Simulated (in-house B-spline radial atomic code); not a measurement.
Ionisation energies along the 11-electron series, configuration [Ne] 3s1, as differences of self-consistent energies. Dirac energy differences include first-order Breit, QED and recoil terms. NIST's values go from ground level to ground level; the uncertainty of those that are theory runs from under 0.1 % in few-electron ions to several per cent in heavy many-electron ones. Computed with a radial B-spline atomic code at the basis-set limit: Dirac-Hartree-Fock, average of the configuration, finite nuclei.

For ions that NIST doesn't list, the configuration is carried over from the isoelectronic series.

```
   ion  configuration after  ionisation energy (eV)  IE/(q+1)² (eV)  -ε less Coulomb ΔSCF (eV)  Breit and QED recoil part (eV)  tabulated value (eV)    tabulated kind  computed minus tabulated (eV)
 No91+         [He] 2s2 2p6                 15838.0          1.8712                    0.19432                         -40.058                 15800  tabulated theory                             38
 Lr92+         [He] 2s2 2p6                 16247.9          1.8786                    0.19912                           -41.7                 16200  tabulated theory                             48
 Rf93+         [He] 2s2 2p6                 16666.7          1.8862                    0.20414                         -43.406                 16700  tabulated theory                            -33
 Db94+         [He] 2s2 2p6                       ?               ?                          ?                               ?                     ?  tabulated theory                              ?
 Sg95+         [He] 2s2 2p6                 17531.3          1.9023                     0.2149                         -46.993                 17500  tabulated theory                             31
 Bh96+         [He] 2s2 2p6                 17977.7          1.9107                    0.22066                         -48.875                 18000  tabulated theory                            -22
 Hs97+         [He] 2s2 2p6                 18434.0          1.9194                    0.22672                         -50.823                 18400  tabulated theory                             34
 Mt98+         [He] 2s2 2p6                 18899.7          1.9283                    0.23301                         -52.812                 18900  tabulated theory                              0
 Ds99+         [He] 2s2 2p6                       ?               ?                          ?                               ?                     ?  tabulated theory                              ?
Rg100+         [He] 2s2 2p6                 19863.4          1.9472                    0.24661                         -56.997                     -                 -                              -
Cn101+         [He] 2s2 2p6                 20361.7          1.9571                    0.25392                         -59.178                     -                 -                              -
Fl103+         [He] 2s2 2p6                 21393.3          1.9779                     0.2697                         -63.718                     -                 -                              -
Mc104+         [He] 2s2 2p6                       ?               ?                          ?                               ?                     -                 -                              -
Lv105+         [He] 2s2 2p6                 22474.6          2.0002                     0.2872                         -68.483                     -                 -                              -
Ts106+         [He] 2s2 2p6                 23035.1           2.012                    0.29667                         -70.944                     -                 -                              -
Og107+         [He] 2s2 2p6                 23609.5          2.0241                    0.30665                          -73.45                     -                 -                              -
```

Q: Fill in the row of Db94+.

A: ionisation energy (eV): 17094.4; IE/(q+1)² (eV): 1.8941; -ε less Coulomb ΔSCF (eV): 0.2094; Breit and QED recoil part (eV): -45.17; tabulated value (eV): 17100; computed minus tabulated (eV): -6.

Q: Fill in the row of Ds99+.

A: ionisation energy (eV): 19375.9; IE/(q+1)² (eV): 1.9376; -ε less Coulomb ΔSCF (eV): 0.23963; Breit and QED recoil part (eV): -54.868; tabulated value (eV): 19400; computed minus tabulated (eV): -24.

Q: Fill in the row of Mc104+.

A: ionisation energy (eV): 21927.8; IE/(q+1)² (eV): 1.9889; -ε less Coulomb ΔSCF (eV): 0.27824; Breit and QED recoil part (eV): -66.08.

Cost: 32 timed runs behind this took 0.26 to 0.63 s of wall time each (median 0.38 s), on one thread (processor not recorded).
